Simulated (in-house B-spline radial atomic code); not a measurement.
Ionisation energies along the 114-electron series, configuration 1s2 2s2 2p6 3s2 3p6 3d10 4s2 4p6 4d10 4f14 5s2 5p6 5d10 5f14 6s2 6p6 6d10 7s2 7p1/2(2), as differences of self-consistent energies. Dirac energy differences include first-order Breit, QED and recoil terms. NIST's values go from ground level to ground level; the uncertainty of those that are theory runs from under 0.1 % in few-electron ions to several per cent in heavy many-electron ones. Computed with an all-electron radial atomic-structure program (B-spline basis): Dirac-Hartree-Fock, jj configuration that fills j = l - 1/2 first, finite nuclei.

For ions that NIST doesn't list, the configuration is carried over from the isoelectronic series.

A number in brackets counts the electrons of a j subshell.

```
 ion          configuration after  ionisation energy (eV)  IE/(q+1)² (eV)  -ε less Coulomb ΔSCF (eV)  Breit and QED recoil part (eV)
  Fl  [Rn] 5f14 6d10 7s2 7p1/2(1)                    7.99          7.9904                    0.46188                       -0.052129
 Mc+  [Rn] 5f14 6d10 7s2 7p1/2(1)                   17.73          4.4331                    0.44185                       -0.084107
Lv2+  [Rn] 5f14 6d10 7s2 7p1/2(1)                       ?               ?                          ?                               ?
Ts3+  [Rn] 5f14 6d10 7s2 7p1/2(1)                       ?               ?                          ?                               ?
Og4+  [Rn] 5f14 6d10 7s2 7p1/2(1)                   54.89          2.1954                    0.42984                        -0.19167
```

Question: Fill in the row of Lv2+.

Answer: ionisation energy (eV): 28.89; IE/(q+1)² (eV): 3.2101; -ε less Coulomb ΔSCF (eV): 0.4335; Breit and QED recoil part (eV): -0.1175.

Question: Fill in the row of Ts3+.

Answer: ionisation energy (eV): 41.30; IE/(q+1)² (eV): 2.5815; -ε less Coulomb ΔSCF (eV): 0.43017; Breit and QED recoil part (eV): -0.15323.

Time and hardware: 10 timed runs behind this took 1.5 to 2.6 s of wall time each (median 1.6 s), on one thread (processor not recorded).
